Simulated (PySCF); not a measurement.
Mean harmonic wavenumber (cm⁻¹) of eight boron compounds: PBE-D3(BJ) beside PBE0-D3(BJ), computed with PySCF for isolated molecules in the bases named; differences from unrounded values. The eight are the first of their class met in an unordered collection, after screening for sound electronic states; none was chosen by its value. Each level has its own optimised geometry.

```json
[
 {"molecule": "boric acid (BH3O3), SMILES B(O)(O)O", "basis": "def2-SVP", "PBE0-D3(BJ)": "1438", "PBE-D3(BJ)": "1382", "difference": "-56"},
 {"molecule": "C₂H₆BNO₂, SMILES NB(OC=C)O", "basis": "def2-SVP", "PBE0-D3(BJ)": "1376", "PBE-D3(BJ)": "1328", "difference": "-48"},
 {"molecule": "C2H7BFNO, SMILES CCNB(F)O", "basis": "def2-SVP", "PBE0-D3(BJ)": "1413", "PBE-D3(BJ)": "1366", "difference": "-48"},
 {"molecule": "C2H4BF2N, SMILES FC(=C)B(N)F", "basis": "def2-SVP", "PBE0-D3(BJ)": "1267", "PBE-D3(BJ)": "1222", "difference": "-45"},
 {"molecule": "C2H6BF2N, SMILES CCNB(F)F", "basis": "def2-SVP", "PBE0-D3(BJ)": "1379", "PBE-D3(BJ)": "1333", "difference": "-45"},
 {"molecule": "C₄H₄BNO, SMILES C1B(C(=C1)C#N)O", "basis": "def2-SVP", "PBE0-D3(BJ)": "1256", "PBE-D3(BJ)": "1208", "difference": "-47"},
 {"molecule": "1-hydroxyboretane (C3H7BO), SMILES OB1CCC1", "basis": "def2-SVP", "PBE0-D3(BJ)": "1473", "PBE-D3(BJ)": "1424", "difference": "-49"},
 {"molecule": "C₄H₆BF, SMILES C#CB(C)CF", "basis": "def2-SVP", "PBE0-D3(BJ)": "1307", "PBE-D3(BJ)": "1263", "difference": "-45"}
]
```

PBE-D3(BJ) lies below PBE0-D3(BJ) in 8 and above it in 0 of the eight; the mean signed difference is -48 and the largest -56 cm⁻¹.
